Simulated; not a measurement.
Reactions of CH₃FO₂Si (`O=CO[SiH2]F`).

Calculated with an electronic-structure code (gas phase, PBE0-D4/def2-TZVP geometries, no zero-point term in ΔE). CCSD(T)/CBS adds triple-zeta CCSD(T) − MP2 to the extrapolated MP2 energy (def2 sets, frozen cores). This one scheme is used for every species. DFT in def2-TZVPP. B3LYP here is the variant with VWN-RPA as its local correlation; programs differ in this. def2 core potentials past Kr. For Te outer-core shells are correlated without core-valence functions, which leaves a few kJ/mol of doubt a bond. Each species was taken in one conformer, which may not be the lowest.

| reaction | B3LYP-D4 (kcal/mol) | HF/CBS(def2) (kcal/mol) | PBE0-D4 (kcal/mol) | B2PLYP (kcal/mol) |
| --- | --- | --- | --- | --- |
| `O=CO[SiH2]F` + `CO[SiH2]N` → `CO[SiH2]N[SiH2]F` + `O=CO` | 3.9 | 5.6 | 2.6 | 4.3 |
| `O=CO[SiH2]F` + `NC[SiH](Cl)Cl` → `F[SiH2][SiH](Cl)Cl` + `NCOC=O` | 34.4 | 37.1 | 32.4 | 35.7 |
| `O=CO[SiH2]F` + `N[SiH](O)F` → `O[SiH](F)N[SiH2]F` + `O=CO` | 4.3 | 6.3 | 3.0 | 4.9 |
| `O=CO[SiH2]F` + `[CH3][Al]([OH])[SiH3]` → `[CH3][Al]([OH])[SiH2]F` + `O=CO[SiH3]` | 6.4 | 6.6 | 7.0 | 6.7 |
| `O=CO[SiH2]F` + H₂Te → `O=C[TeH]` + `O[SiH2]F` | 4.4 | 11.4 | 5.2 | 4.7 |
| `O=CO[SiH2]F` + `C#CNC` → `C#CN(C)[SiH2]F` + `O=CO` | 5.1 | 8.7 | 4.3 | 5.8 |
| `O=CO[SiH2]F` + `OC(F)(F)F` → `O=COC(F)(F)F` + `O[SiH2]F` | 5.2 | 5.9 | 5.4 | 5.0 |
| `O=CO[SiH2]F` + `[SiH3]P[SiH3]` → `F[SiH2]P[SiH3]` + `O=CO[SiH3]` | 4.0 | 4.5 | 4.2 | 4.1 |
| `O=CO[SiH2]F` + `BC(=C)S` → `BC(=C)S[SiH2]F` + `O=CO` | 7.8 | 13.3 | 5.0 | 9.0 |
| `O=CO[SiH2]F` + H₂ → `F[SiH3]` + `O=CO` | 17.6 | 15.9 | 15.8 | 17.1 |

(1) Give the CCSD(T)/CBS values in the same order. (Estimate.)

Largest T1 diagnostic: 0.016, for `O=C[TeH]`.

Answers

(1) Computed: 4.0, 36.9, 4.5, 7.1, 4.2, 5.2, 4.7, 4.2, 8.1, 18.4 kcal/mol.

Wall times of runs on species here (2 to 14 atoms): PBE0-D4/def2-TZVPP single point (25 runs), 0.05 to 6 s each on 2 to 4 threads, plus one NVIDIA H100 GPU for 2 of the runs; PBE0-D4/def2-TZVP vibrational analysis (19 runs), 0.15 s to 3.6 min each on 2 to 4 threads. They ran on various AMD EPYC, Arm Neoverse and Intel Xeon processors (where recorded). Some hosts and some GPUs were shared, and the program was a development build.
